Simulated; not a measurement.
Q: Species: Hs IV. Configuration: [Rn] 5f14 6d4 6f1 (not the ground configuration). Calculated with a radial shooting solver on a logarithmic mesh with Libxc functionals: Dirac Kohn-Sham, PBE, spin-unpolarised, spherical densities, point nucleus; open shells fill j = l - 1/2 first. Some entries of the table are withheld. Estimate them.

| orbital | occ. | eigenvalue (hartree) | <r> (bohr) |
|---|---|---|---|
| 1s1/2 | 2 | -6413.903 | 0.01044 |
| 2s1/2 | 2 | -1281.294 | 0.04296 |
| 2p1/2 | 2 | -1239.794 | 0.03382 |
| 2p3/2 | 4 | -913.9351 | 0.04655 |
| 3s1/2 | 2 | -340.2410 | 0.1134 |
| 3p1/2 | 2 | -321.7978 | 0.1055 |
| 3p3/2 | 4 | -243.6278 | 0.1282 |
| 3d3/2 | 4 | -217.1792 | 0.1095 |
| 3d5/2 | 6 | -203.2846 | 0.1158 |
| 4s1/2 | 2 | -95.82254 | 0.2439 |
| 4p1/2 | 2 | -87.22771 | 0.2403 |
| 4p3/2 | 4 | -65.29042 | 0.2822 |
| 4d3/2 | 4 | -52.57532 | (1) |
| 4d5/2 | 6 | -48.91652 | (2) |
| 4f5/2 | 6 | -32.19122 | 0.2655 |
| 4f7/2 | 8 | -31.13205 | 0.2709 |
| 5s1/2 | 2 | -24.68655 | 0.4868 |
| 5p1/2 | 2 | -21.00127 | (3) |
| 5p3/2 | 4 | -14.92393 | (4) |
| 5d3/2 | 4 | -9.74395 | 0.6226 |
| 5d5/2 | 6 | -8.87145 | 0.6491 |
| 6s1/2 | 2 | -5.10032 | 1.023 |
| 6p1/2 | 2 | -3.87164 | (5) |
| 5f5/2 | 6 | (6) | 0.7916 |
| 5f7/2 | 8 | (7) | 0.8118 |
| 6p3/2 | 4 | -2.72800 | (8) |
| 6d3/2 | 4 | -1.38395 | 1.739 |
| 6d5/2 | 0 | -1.29001 | 1.833 |
| 6f5/2 | 1 | -0.45034 | 3.859 |
| 6f7/2 | 0 | -0.44685 | 3.909 |

A: 
(1) 4d3/2 <r> (bohr): 0.2742
(2) 4d5/2 <r> (bohr): 0.2856
(3) 5p1/2 <r> (bohr): 0.4978
(4) 5p3/2 <r> (bohr): 0.5825
(5) 6p1/2 <r> (bohr): 1.107
(6) 5f5/2 eigenvalue (hartree): -2.89974
(7) 5f7/2 eigenvalue (hartree): -2.73446
(8) 6p3/2 <r> (bohr): 1.342

The calculation behind this took 0.18 s of wall time on one thread (processor not recorded).
